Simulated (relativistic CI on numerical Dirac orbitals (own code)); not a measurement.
## Lr76+: q coefficients and field-shift factors

Calculated at this level of theory: Dirac-Coulomb-Breit CI, orbitals from a KLI potential per configuration, derivatives by finite differences, unscaled Slater integrals, QED left out (own radial code, finite nucleus).

CI space (outside the closed core [Ne]): 3s²3p⁶3d⁹, 3s²3p⁵3d¹⁰, 3s3p⁶3d¹⁰, 3s²3p⁶3d⁸4s, 3s²3p⁶3d⁸4p, 3s²3p⁴3d¹⁰4s, 3s²3p⁶3d⁸4d, 3s²3p⁵3d⁹4s. Levels of other configurations are missing.

With x = (α/α₀)² − 1 an excitation energy changes as ω = ω₀ + qx; K = 2q/ω₀ is the relative enhancement. Terms are leading LS components, so labels can repeat. The field-shift factor is F = δν/δ⟨r²⟩ for the transition from the lowest level.

Lowest level 3s²3p⁶3d⁹ ²D5/2.

| Level | ω₀ (cm⁻¹) | q (cm⁻¹) | K | F (GHz/fm²) |
| --- | --- | --- | --- | --- |
| 3s²3p⁶3d⁹ ²D3/2 | 2596204 | 2.697e+06 | 2.08 | 393 |
| 3s²3p⁵3d¹⁰ ²P°3/2 | 7504043 | 3.163e+06 | 0.843 | 771 |
| 3s²3p⁵3d¹⁰ ²P°1/2 | 21256938 | 2.493e+07 | 2.35 | -20600 |
| 3s3p⁶3d¹⁰ ²S1/2 | 24744021 | 2.602e+07 | 2.1 | -132000 |
| 3s²3p⁶3d⁸4s ⁴F9/2 | 27956921 | -1.015e+07 | -0.726 | 49500 |
| 3s²3p⁶3d⁸4s ²F7/2 | 27999553 | -1.013e+07 | -0.723 | 49400 |
| 3s²3p⁶3d⁸4s ²D5/2 | 28085217 | -1.012e+07 | -0.721 | 49500 |
| 3s²3p⁶3d⁸4s ²D3/2 | 28107986 | -1.011e+07 | -0.72 | 49400 |
| 3s²3p⁶3d⁸4s ²S1/2 | 28361888 | -1.008e+07 | -0.711 | 49500 |
| 3s²3p⁶3d⁸4p ⁴D°7/2 | 29409614 | -9.69e+06 | -0.659 | 9730 |
| 3s²3p⁶3d⁸4p ²G°9/2 | 29427104 | -9.694e+06 | -0.659 | 9680 |
| 3s²3p⁶3d⁸4p ²P°3/2 | 29536310 | -9.675e+06 | -0.655 | 9720 |
| 3s²3p⁶3d⁸4p ²F°5/2 | 29545890 | -9.677e+06 | -0.655 | 9690 |
| 3s²3p⁶3d⁸4p ²P°1/2 | 29820011 | -9.644e+06 | -0.647 | 9720 |
| 3s²3p⁶3d⁸4s ⁴F7/2 | 30551535 | -7.422e+06 | -0.486 | 49900 |
| 3s²3p⁶3d⁸4s ⁴F5/2 | 30565459 | -7.413e+06 | -0.485 | 49900 |
| 3s²3p⁶3d⁸4s ⁴P5/2 | 30675458 | -7.412e+06 | -0.483 | 49900 |
| 3s²3p⁶3d⁸4s ⁴P3/2 | 30688363 | -7.405e+06 | -0.483 | 49900 |
| 3s²3p⁶3d⁸4s ²G9/2 | 30720964 | -7.442e+06 | -0.484 | 49900 |
| 3s²3p⁶3d⁸4s ²G7/2 | 30734888 | -7.43e+06 | -0.483 | 49900 |
| 3s²3p⁶3d⁸4s ⁴P3/2 | 30750010 | -7.388e+06 | -0.481 | 49900 |
| 3s²3p⁶3d⁸4s ²P1/2 | 30777697 | -7.377e+06 | -0.479 | 49800 |
| 3s²3p⁶3d⁸4p ⁴G°7/2 | 32001895 | -6.979e+06 | -0.436 | 10100 |

At this charge energies of transitions that change n are usually good to better than 1 %, and those within a shell (Δn = 0) to a few per cent.
